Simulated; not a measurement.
Stretching the Ga1–F4 bond in FGaH4O (SMILES O.[F][GaH2]) (multiplicity 1 held, fragments rigid). Energies count from the point at 1.816 Å.
Geometry at that point (charge 0, multiplicity 1):
```xyz
7

Ga     0.355    -0.419    -0.046
H      0.628    -1.193     1.278
H      1.267    -0.187    -1.296
F     -1.414    -0.283    -0.433
O      0.038     1.628     0.612
H     -0.908     1.600     0.386
H      0.442     2.302     0.050
```

R- and RO- levels are restricted; in cc, def2 and unpolarised 6-31G sets they are followed outwards from rest. Unrestricted levels (U-) break spin symmetry where that is lower. Left out are points that failed, MP2 points in a non-variational dive below the minimum, coupled-cluster points behind a sign of a changed root (a jump of the amplitudes, or a one-step jump against full CI or MRCI), small-basis points behind a change of solution, and semi-empirical points at long bonds. Curves can end on different states.

Cores are frozen in the correlated methods. Filled d and f shells under p-block atoms count as core.

Run with an electronic-structure code. Values without a source in brackets are computed.

Energies in kJ/mol.

```csv
R (Å),U-HF/cc-pVTZ,R-wB97X-V/cc-pVTZ,U-wB97X-V/cc-pVTZ,U-CCSD/cc-pVTZ
1.452,238,250,250,258
1.634,32,39,39,41
1.816,0,0,0,0
1.997,35,28,28,29
2.179,93,82,82,84
2.451,188,173,173,177
2.723,276,259,259,265
3.177,396,380,380,387
3.631,432,473,471,488
4.176,left out,558,538,left out
4.902,left out,637,583,left out
5.810,443,697,606,590
```

Doubts at one or more of the structures used: a spin-contaminated determinant (U-HF/cc-pVTZ, U-wB97X-V/cc-pVTZ, U-CCSD/cc-pVTZ); a restricted determinant that unrestricted orbitals would lower (R-wB97X-V/cc-pVTZ); T1 above 0.05 (U-CCSD/cc-pVTZ).
